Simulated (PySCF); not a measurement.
B(H)2(Cl)(OH2) (BClH₄O), SMILES BCl.O (of its parts, which are bonded in the computed structure), neutral, multiplicity 1.

Geometry optimised at B3LYP-D3(BJ)/def2-TZVP.

Level of theory: TDA-PBE0/def2-SVPD in PySCF.

Vertical excitations.  State labels are in the subgroup Cs.

Computed lowest excited states:
```json
[
 {"state": "S1", "symmetry": "A\"", "energy (eV)": "5.82", "λ (nm)": "213", "f": "0.002", "main pairs": "HOMO→LUMO 99 %"},
 {"state": "S2", "symmetry": "A'", "energy (eV)": "6.73", "λ (nm)": "184", "f": "0.089", "main pairs": "HOMO−1→LUMO 98 %"},
 {"state": "S3", "symmetry": "A'", "energy (eV)": "7.69", "λ (nm)": "161", "f": "0.017", "main pairs": "HOMO→LUMO+1 93 %"},
 {"state": "S4", "symmetry": "A\"", "energy (eV)": "7.78", "λ (nm)": "159", "f": "0.023", "main pairs": "HOMO→LUMO+2 71 %, HOMO→LUMO+3 26 %"},
 {"state": "S5", "symmetry": "A'", "energy (eV)": "7.83", "λ (nm)": "158", "f": "0.013", "main pairs": "HOMO−2→LUMO 93 %"},
 {"state": "S6", "symmetry": "A\"", "energy (eV)": "8.08", "λ (nm)": "154", "f": "0.041", "main pairs": "HOMO→LUMO+3 59 %, HOMO→LUMO+2 26 %, HOMO−3→LUMO 12 %"},
 {"state": "S7", "symmetry": "A\"", "energy (eV)": "8.21", "λ (nm)": "151", "f": "0.001", "main pairs": "HOMO−3→LUMO 82 %"},
 {"state": "S8", "symmetry": "A\"", "energy (eV)": "8.36", "λ (nm)": "148", "f": "0.019", "main pairs": "HOMO−1→LUMO+1 98 %"},
 {"state": "S9", "symmetry": "A\"", "energy (eV)": "8.42", "λ (nm)": "147", "f": "0.000", "main pairs": "HOMO→LUMO+4 90 %"},
 {"state": "S10", "symmetry": "A'", "energy (eV)": "8.58", "λ (nm)": "144", "f": "0.050", "main pairs": "HOMO−1→LUMO+2 64 %, HOMO−1→LUMO+3 33 %"},
 {"state": "T1", "symmetry": "A\"", "energy (eV)": "5.72", "λ (nm)": "217", "f": "0", "main pairs": "HOMO→LUMO 98 %"},
 {"state": "T2", "symmetry": "A'", "energy (eV)": "6.37", "λ (nm)": "195", "f": "0", "main pairs": "HOMO−1→LUMO 98 %"},
 {"state": "T3", "symmetry": "A\"", "energy (eV)": "7.47", "λ (nm)": "166", "f": "0", "main pairs": "HOMO→LUMO+2 45 %, HOMO→LUMO+3 44 %"},
 {"state": "T4", "symmetry": "A'", "energy (eV)": "7.55", "λ (nm)": "164", "f": "0", "main pairs": "HOMO→LUMO+1 85 %, HOMO−2→LUMO 13 %"}
]
```
Triplets are in the Tamm–Dancoff approximation.
